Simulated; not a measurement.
`[CH3][SnH2][SiH3]` + `CC[SiH](Cl)OC` → `CC[SiH](Cl)O[SiH3]` + `[CH3][SnH2][CH3]`  (redistribution)

Computed with an electronic-structure code on PBE0-D4/def2-TZVP structures; ΔE is electronic, products minus reactants. CCSD(T)/CBS is the MP2 limit (def2-TZVPP, def2-QZVPP) plus CCSD(T) − MP2 in def2-TZVPP, frozen cores. Functionals use def2-TZVPP. Elements past krypton have def2 core potentials. For Sn outer-core shells are correlated without core-valence functions, which leaves a few kJ/mol of doubt a bond. Each species was taken in one conformer, which may not be the lowest.

`[CH3][SnH2][SiH3]`:

```xyz
11

C    -0.403    0.577   -1.811
Sn    0.914   -0.002   -0.220
Si   -0.408   -0.546    1.909
H     0.177    0.807   -2.705
H    -1.095   -0.235   -2.035
H    -0.973    1.459   -1.519
H     1.821   -1.368   -0.715
H     2.018    1.272    0.082
H    -1.364   -1.657    1.651
H     0.499   -0.951    3.015
H    -1.186    0.645    2.349
```

`CC[SiH](Cl)OC`:

Z-matrix (Å, degrees):
```
C
C 1 1.526
H 1 1.092 2 111.3
H 1 1.092 2 111.2 3 -120.1
H 1 1.093 2 111.6 3 120.0
Si 2 1.852 1 113.9 3 -61.1
H 2 1.095 1 110.9 3 60.6
H 2 1.096 1 110.8 3 178.3
O 6 1.630 2 108.3 1 -180.0
Cl 6 2.069 2 109.8 1 60.2
H 6 1.486 2 113.5 1 -56.9
C 9 1.411 6 124.5 2 -179.8
H 12 1.094 9 111.0 6 68.0
H 12 1.091 9 108.1 6 -172.7
H 12 1.096 9 111.5 6 -53.3
```

`CC[SiH](Cl)O[SiH3]`:

```xyz
15

C    -0.254    1.651    1.319
C    -0.337    1.710   -0.203
Si   -0.553    0.060   -1.019
Cl   -2.320   -0.796   -0.380
O     0.675   -0.927   -0.613
Si    1.079   -2.472   -0.235
H     0.586    1.033    1.647
H    -0.119    2.647    1.747
H    -1.163    1.225    1.749
H    -1.166    2.349   -0.526
H     0.573    2.155   -0.624
H    -0.643    0.155   -2.495
H     0.601   -3.404   -1.289
H     2.558   -2.534   -0.147
H     0.483   -2.852    1.069
```

`[CH3][SnH2][CH3]`:

Z-matrix (Å, degrees):
```
C
Sn 1 2.142
H 1 1.091 2 110.0
H 1 1.090 2 110.4 3 120.1
H 1 1.090 2 110.0 3 -119.9
C 2 2.142 1 109.9 3 59.9
H 2 1.714 1 109.6 3 -179.6
H 2 1.715 1 109.6 3 -60.7
H 6 1.091 2 110.0 1 60.1
H 6 1.091 2 110.0 1 -59.8
H 6 1.090 2 110.4 1 -179.8
```

```tsv
level	ΔE (kJ/mol)	difference from CCSD(T)/CBS
PBE-D4	-128.9	29.5
PBE0-D4	-137.0	21.4
ωB97M-V	-152.9	5.5
r2SCANh	-147.6	10.8
RPA@PBE/def2-TZVPP	-152.3	6.1
CCSD(T)/def2-SVP	-129.5	28.9
HF/def2-TZVPP	-163.7	-5.3
CCSD/def2-TZVPP	-157.9	0.5
MP2/def2-QZVPP	-169.1	-10.7
SCS-MP2/def2-QZVPP	-167.6	-9.2
CCSD(T)/CBS	-158.4	0
```

Largest T1 diagnostic among the species: 0.012.

From PBE to PBE0 (25 % exact exchange), in def2-TZVPP and without D4, ΔE moves by −8.3 kJ/mol. The D4 term adds −3.1 kJ/mol with B3LYP and −1.8 kJ/mol with PBE0; it sums over pairs of atoms, weighted by their polarisabilities, and B3LYP, whose exchange is more repulsive, gets the larger term.

B3LYP here is the variant with VWN-RPA as its local correlation; programs differ in this.

CCSD(T)/CBS has its own doubt, a few kJ/mol and more with outer-core shells, so smaller differences from it don't rank the levels.

Wall-clock times of runs on species here (11 to 15 atoms): PBE-D4/def2-TZVPP single point (4 runs), 1.1 to 16 s each on 2 to 4 threads, plus one NVIDIA H100 GPU for 2 of the runs; PBE0-D4/def2-TZVPP single point (4 runs), 1.1 to 38 s each on 2 to 4 threads, plus one NVIDIA H100 GPU for 2 of the runs; wB97M-V/def2-TZVPP single point (4 runs), 3.7 to 14 s each on 2 to 4 threads, plus one NVIDIA H100 GPU for 2 of the runs; MP2/def2-QZVPP single point (4 runs), 7.5 to 18 s each on 2 to 4 threads, plus one NVIDIA H100 GPU for 2 of the runs; PBE0-D4/def2-TZVP relaxation (4 runs), 6.5 s to 3 min each on 2 to 4 threads, plus one NVIDIA H100 GPU for 2 of the runs; PBE0-D4/def2-TZVP vibrational analysis (3 runs), 62 s to 5.3 min each on 2 to 4 threads, plus one NVIDIA H100 GPU for one of the runs. The processor was Intel Xeon 6975P-C (where recorded). Some hosts and some GPUs were shared with other jobs. The program was a development build.
